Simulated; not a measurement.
Values are calculated unless marked as measured or tabulated.
Neutral plutonium, configuration [Rn] 5f6 7s1 6d1 (not the ground configuration). Code: a radial shooting solver on a logarithmic mesh with Libxc functionals. Model: Dirac Kohn-Sham, exchange-only PBE, spin-unpolarised, spherical densities, point nucleus; open shells fill j = l - 1/2 first.

Normalised radial functions P(r) = r R(r) (large component), r in bohr:

```
   r/bohr * 7s1/2 (the largest magnitude, 0.493, reaches the edge; | marks zero)
  0.00145                             |*
   0.0024                             | *
 0.003973                             | *
 0.006524                             | *
   0.0108                             |*
  0.01788                            *|
  0.02936                          *  |
   0.0486                           * |
  0.08044                             |  *
   0.1321                             |  *
   0.2187                       *     |
    0.362                             | *
   0.5944                             |      *
   0.9839                 *           |
    1.629                          *  |
    2.675                             |                        *
    4.427                             |                          *
    7.329                             |          *
    12.03                             | *
    19.92                             *
```

7s1/2: eigenvalue -3.200 eV, 6 radial nodes at r = 0.0148, 0.0611, 0.157, 0.344, 0.729, 1.71 bohr, <r> = 4.32 bohr, 90 % of the charge inside 6.47 bohr.

The calculation behind this took 0.34 s of wall time on one thread (processor not recorded).
